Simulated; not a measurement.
Species: the rutherfordium ion Rf+. Configuration: [Rn] 5f14 7s2 7d1 (not the ground configuration). All-electron calculation, scalar-relativistic Kohn-Sham, SCAN, spin-unpolarised, spherical densities, finite nucleus; meta-GGA in the generalised Kohn-Sham scheme; Fermi nuclear charge, rms radius 5.95 fm (estimated from 0.836 A^(1/3) + 0.57 fm). Program: a radial shooting solver on a logarithmic mesh with Libxc functionals.

Radial electron density D(r) = 4 pi r^2 rho(r):

```
   r/bohr * D(r) (the largest magnitude, 207, reaches the edge; | marks zero)
0.0009565 |          *
 0.001349 |               *
 0.001888 |                     *
 0.002663 |                            *
 0.003727 |                                   *
 0.005257 |                                        *
 0.007415 |                                         *
  0.01038 |                                     *
  0.01464 |                                   *
  0.02048 |                                         *
  0.02889 |                                                     *
  0.04043 |                                                      *
  0.05702 |                                            *
  0.08044 |                                                 *
   0.1126 |                                                     *
   0.1588 |                                     *
   0.2222 |                                         *
   0.3134 |                               *
   0.4386 |               *
   0.6186 |              *
   0.8726 |        *
    1.221 |    *
    1.722 | *
     2.41 |*
      3.4 *
    4.758 *
    6.711 *
    9.466 *
    13.25 *
    18.69 *
```

D(r) has 5 maxima, at r = 0.00647, 0.0350, 0.101, 0.241, 0.553 bohr, and minima at 0.0141, 0.0623, 0.173, 0.479 bohr, inside which lie 1.80, 10.66, 30.29, 63.31 electrons.

Cost: the run behind this needed 0.24 s of wall time on one thread (processor not recorded).
